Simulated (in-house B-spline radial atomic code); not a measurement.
Atomic self-consistent-field run: the americium ion Am²⁺. Method: scalar-relativistic (X2C) M06-L, spin-polarised, spherical fractional occupations, Fermi nucleus of rms radius 5.9048 fm. Calculated with an all-electron radial atomic-structure program (B-spline basis).

Command:
```bash
python run_scf.py task.json out
```
Settings (nuclear radius in fm, mass in u):
```
Z                95
configuration    [Rn] 5f7
hamiltonian      x2c
method           m06l
spin_polarised   True
nucleus          fermi
rms_radius       5.9048
atomic_mass      243.06138
speed_of_light   137.035999084
```

Output (hartree, bohr):
```
 radial grid: 80 intervals, B-splines of order 8, outer radius 60 bohr

 iter        energy (Eh)    residual
    1      -30397.939064    3.79e-01
    2      -30397.993741    1.08e-02
    3      -30397.995398    9.83e-03
    4      -30397.996654    4.22e-03
    5      -30397.996814    3.18e-03
    6      -30397.996861    2.47e-03
    7      -30397.996880    1.95e-03
    8      -30397.996888    1.55e-03
    9      -30397.996893    1.25e-03
   10      -30397.996896    1.01e-03
   11      -30397.996898    8.14e-04
   12      -30397.996899    6.60e-04
   13      -30397.996900    5.35e-04
   14      -30397.996900    4.34e-04
   15      -30397.996900    3.53e-04
   16      -30397.996901    2.86e-04
   17      -30397.996901    3.60e-05
   18      -30397.996901    7.23e-05
   19      -30397.996901    9.44e-05
   20      -30397.996901    8.62e-06
   21      -30397.996901    9.17e-06
   22      -30397.996901    7.91e-07

 total energy                    -30397.99690
 kinetic                           37888.8661
 electron-nucleus                 -79067.4627
 Hartree                           11295.1997
 exchange-correlation               -514.6000

 orbital      occ     eigenvalue          <r>       <r^2>       <1/r>       r_max
 1s up      1.000     -4591.5246    0.0120527 0.000211391     151.688    0.006568
 1s down    1.000     -4591.5248    0.0120527 0.000211391     151.688    0.006568
 2s up      1.000      -870.7717    0.0535111  0.00346993     36.5261      0.0457
 2s down    1.000      -870.7711    0.0535109   0.0034699     36.5262      0.0457
 2p up      3.000      -721.8008    0.0504215  0.00313678     25.8807     0.03872
 2p down    3.000      -721.8001    0.0504212  0.00313674     25.8808     0.03872
 3s up      1.000      -223.2182     0.140037    0.022618     12.8187      0.1304
 3s down    1.000      -223.1819     0.140027   0.0226148     12.8202      0.1304
 3p up      3.000      -181.7813     0.144468   0.0243513     10.0435      0.1331
 3p down    3.000      -181.7434     0.144456   0.0243475     10.0446      0.1331
 3d up      5.000      -144.6716     0.132858   0.0206384      9.0144      0.1096
 3d down    5.000      -144.6419     0.132842   0.0206336      9.0154      0.1096
 4s up      1.000       -58.6260     0.303539    0.104129     5.36581      0.2903
 4s down    1.000       -58.6031     0.303614    0.104174     5.36324      0.2903
 4p up      3.000       -44.9493     0.326485    0.121204     4.41269      0.3099
 4p down    3.000       -44.9323     0.326539    0.121229     4.41102        0.31
 4d up      5.000       -30.9035     0.340186    0.133215     3.90686      0.3142
 4d down    5.000       -30.8849     0.340188    0.133184     3.90585      0.3143
 5s up      1.000       -13.5608     0.631776    0.445793     2.32992      0.6011
 5s down    1.000       -13.4414     0.628975    0.441887     2.34445      0.5999
 5p up      3.000        -9.3075     0.707406    0.560954     1.94009      0.6659
 5p down    3.000        -9.1474      0.70369    0.555369      1.9542      0.6634
 4f up      7.000       -16.7270     0.334075    0.130258     3.54625      0.2718
 4f down    7.000       -16.6938     0.333998    0.130127     3.54594      0.2719
 5d up      5.000        -4.7012     0.826697    0.775461     1.60434      0.7502
 5d down    5.000        -4.5032     0.822889    0.769612     1.61619      0.7451
 6s up      1.000        -2.3940      1.39464     2.17393    0.970319       1.276
 6s down    1.000        -2.2248      1.41684      2.2475    0.951063       1.282
 6p up      3.000        -1.3785      1.71152     3.28387    0.753666       1.518
 6p down    3.000        -1.2561      1.76948     3.52318    0.726403       1.543
 5f up      7.000        -0.6271      1.28578     2.03185      1.0402      0.9532

 Slater integrals (Eh)
   F0(6p up,6p up)               0.525727
   F2(6p up,6p up)               0.288126
   F0(6p up,6p down)             0.517098
   F2(6p up,6p down)             0.282585
   F0(6p up,5f up)               0.584589
   F2(6p up,5f up)               0.263646
   G2(6p up,5f up)               0.182639
   G4(6p up,5f up)               0.133028
   F0(6p down,6p down)           0.508905
   F2(6p down,6p down)           0.277671
   F0(6p down,5f up)             0.571860
   F2(6p down,5f up)             0.254395
   F0(5f up,5f up)               0.711997
   F2(5f up,5f up)               0.348974
   F4(5f up,5f up)               0.225989
   F6(5f up,5f up)               0.165216
```

Time taken, with all properties: 7.3 s on 1 thread of Arm Neoverse V1, with other jobs on the host.

States collapsed into the nucleus by a negative tau potential were left out of the aufbau.

The next ion did not converge.

One-electron X2C: radii and densities carry no picture-change correction, so inner-shell <1/r> comes out high (for 1s by about 2 % at Z = 33, 5 % at 54, 10 % at 75, 30 % at 118) and <r> low.
